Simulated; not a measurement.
Results of a calculation; reference values are marked as such.
Species: Ru+. Configuration: [Kr] 4d7. Level of theory: Dirac Kohn-Sham, PBEsol, spin-unpolarised, spherical densities, point nucleus; open shells fill j = l - 1/2 first (a radial shooting solver on a logarithmic mesh with Libxc functionals).

Unscreened Slater integrals over Kohn-Sham orbitals (eV). Large and small components are both included.

F0(4d5/2,4d5/2): 15.060
F2(4d5/2,4d5/2): 7.3310
F4(4d5/2,4d5/2): 4.7250
F0(4d5/2,4d3/2): 15.159
F2(4d5/2,4d3/2): 7.3817
G2(4d5/2,4d3/2): 7.3790
G4(4d5/2,4d3/2): 4.7575
F0(4d5/2,4p3/2): 17.525
F2(4d5/2,4p3/2): 8.3209
G1(4d5/2,4p3/2): 10.302
G3(4d5/2,4p3/2): 6.2365
F0(4d5/2,4p1/2): 17.685
G3(4d5/2,4p1/2): 6.1520
F0(4d3/2,4d3/2): 15.259
F2(4d3/2,4d3/2): 7.4347
F0(4d3/2,4p3/2): 17.676
F2(4d3/2,4p3/2): 8.4349
G1(4d3/2,4p3/2): 10.481
G3(4d3/2,4p3/2): 6.3471
F0(4d3/2,4p1/2): 17.840
G1(4d3/2,4p1/2): 10.357
F0(4p3/2,4p3/2): 21.502
F2(4p3/2,4p3/2): 11.249
F0(4p3/2,4p1/2): 21.798
G2(4p3/2,4p1/2): 11.379
F0(4p1/2,4p1/2): 22.109

The run behind this took 0.16 s on one thread (processor not recorded).
